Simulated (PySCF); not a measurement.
C4H8BN, SMILES C[C@H]1B(C=N1)C.

The structure is a stationary point at PBE0-D3(BJ)/def2-SVP. The structure was generated by enumeration; whether it is a known compound was not checked.

Two levels are set side by side: PBE/def2-TZVP (PySCF) and M06-2X/def2-TZVP (PySCF). Same geometry, gas phase. Differences are taken from unrounded values.

```
quantity                     M06-2X
---------------------------  ------
orbital gap (eV)               8.00
highest occupied level (eV)   -8.12
lowest empty level (eV)       -0.12
dipole moment (D)              1.40
mean polarisability (bohr³)    65.0
```

**Question.** What does PBE give, and how far is it from M06-2X? (The exact figures need the calculation; the answer reports its results.)

**Answer.** 
```tsv
quantity	PBE	PBE minus M06-2X
orbital gap (eV)	3.33	-4.67
highest occupied level (eV)	-5.57	2.55
lowest empty level (eV)	-2.24	-2.12
dipole moment (D)	1.17	-0.23
mean polarisability (bohr³)	68.3	3.2
```

PBE's occupied levels lie high since its potential decays too fast outside the molecule; exact exchange lowers them and widens the gap. PBE's more diffuse valence density responds more strongly to a field. Differences between two approximate levels are no errors against the true value.

Rough cost on one machine, each run with all the roots and properties that it gave: M06-2X against PBE about 4 times.
